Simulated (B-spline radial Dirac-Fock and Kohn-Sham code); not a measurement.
# Scattering functions of Md⁴²⁺

System: the Md⁴²⁺ ion in the configuration [Kr] 4d10 4f13.

Model: configuration-average Dirac-Fock orbitals. Program: a B-spline atomic structure program. f₀ is the Fourier transform of the spherical electron density, S the Waller-Hartree incoherent function, and s = sin θ/λ.

```
s (Å⁻¹)      f₀       S
      0  59.000   0.000
   0.05  58.939   0.043
    0.1  58.756   0.170
   0.15  58.452   0.381
    0.2  58.031   0.673
   0.25  57.496   1.042
    0.3  56.852   1.483
   0.35  56.105   1.993
    0.4  55.259   2.565
   0.45  54.324   3.192
    0.5  53.306   3.869
    0.6  51.054   5.346
    0.7  48.573   6.943
    0.8  45.933   8.609
    0.9  43.206  10.304
      1  40.456  11.991
    1.1  37.742  13.645
    1.2  35.115  15.248
    1.4  30.276  18.267
    1.6  26.145  21.028
    1.8  22.789  23.564
      2  20.161  25.918
    2.5  16.002  31.188
      3  13.689  35.642
    3.5  11.934  39.233
      4  10.319  42.046
      5   7.618  46.072
      6   5.955  48.869
```

f₀ starts at the number of electrons, 59, and has fallen to half at s ≈ 1.44 Å⁻¹. The sum of ⟨r²⟩ over the electrons is 3.325 bohr².

Values without a named source are computed, but for edge energies of neutral atoms, which are taken from tables.
